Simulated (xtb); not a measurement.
Species: C5H4, SMILES `C=C=C=C=C` (charge 0, multiplicity 1).

Problem. Give a relaxed geometry from GFN2-xTB run with xtb.

Solution. Several could match; the one computed here: the end point of this relaxation (other conformers can exist; outside a Z-matrix the atoms follow the SMILES, hydrogens last).
Bonds (Å): C1–C2 1.302, C1–H6 1.079, C1–H7 1.079, C2–C3 1.270, C3–C4 1.270, C4–C5 1.302, C5–H8 1.079, C5–H9 1.079. Bond angles (°): C2–C1–H6 121.6, C2–C1–H7 121.6, H6–C1–H7 116.8, C1–C2–C3 180.0, C2–C3–C4 180.0, C3–C4–C5 180.0, C4–C5–H8 121.6, C4–C5–H9 121.6, H8–C5–H9 116.8.
